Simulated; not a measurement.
An input meant for CeF₃⁺ (charge 1, singlet; atoms displaced at random, 0.15 Å in each coordinate).

```yaml
crystal:
  periodic: [false, false, false]
  atoms:
    - {symbol: Ce, position_ang: [-0.103271, 0.035978, 0.800325]}
    - {symbol: F, position_ang: [1.954280, -0.037003, -0.201678]}
    - {symbol: F, position_ang: [-0.899816, 1.867471, 0.014009]}
    - {symbol: F, position_ang: [-0.893790, -1.458998, -0.447359]}
basis:
  gaussian: {orbitals: def2-mTZVP}
total_charge: 1
hamiltonian: {xc: {name: r2SCAN50}}
kpoints: {mp_grid: {grid: [2, 2, 2]}}
output: {forces: true}
```

```sh
$ dft run in.yaml --threads 4 --pin off --events-out ev --progress --plain --max-ram 8704MiB
```

Output, abridged:

```
Error: invalid value for `basis.gaussian`: such a run doesn't read kpoints; remove what it names
```

(1) What is wrong with this run?

Answers

(1) The input holds a key that doesn't belong there. The program refused the input.

The calculation behind this (4 atoms in its input) lasted 0.05 s of wall time on 4 threads of Arm Neoverse V1. The host was shared with other jobs. The program was a development build.
